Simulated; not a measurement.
Saddle point of CH₄Cl₃F₃Si₂, singlet (CH₃F₃Si ([CH3][Si]([F])([F])[F]) + SiHCl₃ ([Cl][SiH]([Cl])[Cl]) → CH₃Cl₃Si ([CH3][Si]([Cl])([Cl])[Cl]) + SiHF₃ ([F][SiH]([F])[F]); bonds formed: Si1–C7, H2–Si6; bonds broken: Si1–H2, Si6–C7), PBE0-D4/def2-TZVP structure:

```
13
angstrom
Si -0.7542 0.4351 -1.2770
H -0.2828 -0.9754 -0.3730
Cl 0.3003 -0.3496 -2.8414
Cl -2.6847 -0.1869 -1.0302
Cl -1.0258 2.3936 -1.8988
Si 0.6134 -1.0101 1.0969
C 0.3143 0.9213 0.4371
F 1.4308 -0.5676 2.3928
F 1.6906 -1.9002 0.3551
F -0.6023 -1.7789 1.7558
H -0.6705 0.6119 0.7989
H 1.0619 0.5186 -0.2526
H 0.6092 1.8882 0.8364
```

Energies are electronic, without zero-point energy. Barriers and step energies count from the start structure reached by relaxing down the imaginary mode; all methods use the PBE0-D4 structures, on which another method's saddle can fall below an end. Basis: def2-TZVPP, with def2-QZVPP for the basis limit; cores frozen in the correlated methods. B3LYP uses VWN-RPA correlation. Extrapolation: Hartree–Fock as exp(−7.88 √X), correlation as X^−2.97.

| method | barrier (eV) | step energy (eV) |
| --- | --- | --- |
| SPW92 | 2.777 | -0.009 |
| PBE-D4 | 3.190 | -0.017 |
| BLYP-D4 | 3.610 | -0.030 |
| r2SCAN-D4 | 3.419 | -0.001 |
| B97M-V | 3.502 | 0.000 |
| PBE0-D4 | 3.405 | -0.013 |
| B3LYP-D4 | 3.756 | -0.022 |
| r2SCAN0-D4 | 3.553 | -0.002 |
| BHLYP-D4 | ? | -0.020 |
| CAM-B3LYP-D4 | ? | -0.008 |
| wB97X-V | 3.676 | -0.013 |
| wB97M-V | 3.556 | -0.018 |
| B2PLYP | ? | -0.005 |
| PBE-QIDH | 3.554 | -0.019 |
| RPA on PBE | 3.684 | -0.021 |
| HF | 4.849 | 0.034 |
| MP2 | 3.556 | -0.065 |
| CCSD | 3.869 | -0.011 |
| CCSD(T) | 3.678 | -0.025 |

(1) Fill in the withheld barriers. (Judge from chemistry; the value comes from the calculation.)

The T1 diagnostic stays at or below 0.012.

## Answers

(1) Computed: BHLYP-D4 4.025; CAM-B3LYP-D4 3.829; B2PLYP 3.809 eV. Each is the energy of the saddle less that of the start structure, by the same method.

For comparison, the barrier by CCSD(T) at an estimated basis limit (MP2 extrapolated from triple and quadruple zeta, plus CCSD(T) − MP2 in triple zeta) is 3.647 eV.

Ligand swaps between two centres remove the fluorinated layer in thermal atomic layer etching, and scramble precursors in the gas phase.

Labels in which every atom is bracketed show which atoms are joined, not bond orders.

For scale, one of the runs: CCSD(T)/def2-TZVPP, 390 basis functions, launched by `dft run in.yaml --threads 2 --pin off --events-out ev --progress --plain --max-ram 32768MiB --backend cuda --devices 0, --max-vram 18GiB`. Hardware: 2 CPU threads of an AMD EPYC 7R13 and a share of one NVIDIA H100, shared host. Wall time 26 s; peak host memory 0.95 GiB.
